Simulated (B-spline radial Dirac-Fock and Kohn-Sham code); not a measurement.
# Fr 4p3/2: cross section and angular parameters

System: the Fr atom, configuration [Rn] 7s1; threshold 810.0 eV (tabulated edge). Method: Dirac-Hartree-Slater photoionisation with a Latter tail; cross sections with all multipoles, angular parameters from the dipole term and its interference with E2. Computed with a radial finite-basis atomic code.

For linearly polarised light dσ/dΩ = σ/(4π) [1 + β P₂(cos θ) + (δ + γ cos²θ) sin θ cos φ], with θ from the polarisation vector and φ the angle between the beam and the projection of the electron momentum on the plane normal to the polarisation.

| hν (eV) | σ (kb) | β | γ | δ |
| --- | --- | --- | --- | --- |
| 1000 | 148 | 0.320 | 0.010 | 0.133 |
| 1486.9 | 94.3 | 1.095 | 0.382 | 0.041 |
| 1520 | 91.7 | 1.120 | 0.383 | 0.037 |
| 1570 | 87.9 | 1.156 | 0.382 | 0.033 |
| 1620 | 84.3 | 1.188 | 0.379 | 0.029 |
| 2540 | 43.3 | 1.506 | 0.175 | 0.001 |
| 2850 | 35.7 | 1.558 | 0.109 | 0.000 |
| 4000 | 19.8 | 1.669 | -0.033 | 0.003 |
| 4390 | 16.7 | 1.690 | -0.050 | 0.005 |
| 6240 | 8.30 | 1.743 | 0.006 | 0.013 |
| 7130 | 6.29 | 1.753 | 0.080 | 0.017 |
| 8047.8 | 4.85 | 1.759 | 0.172 | 0.020 |
| 9251.7 | 3.57 | 1.760 | 0.309 | 0.023 |
| 9860 | 3.09 | 1.759 | 0.383 | 0.025 |
| 10100 | 2.93 | 1.759 | 0.412 | 0.025 |
| 11400 | ? | ? | ? | ? |
| 11500 | 2.17 | 1.753 | 0.584 | 0.029 |
| 13700 | 1.43 | 1.739 | 0.851 | 0.034 |

Question: Give the values at 11400 eV.

Answer: σ = 2.21 kb, β = 1.753, γ = 0.572, δ = 0.029.
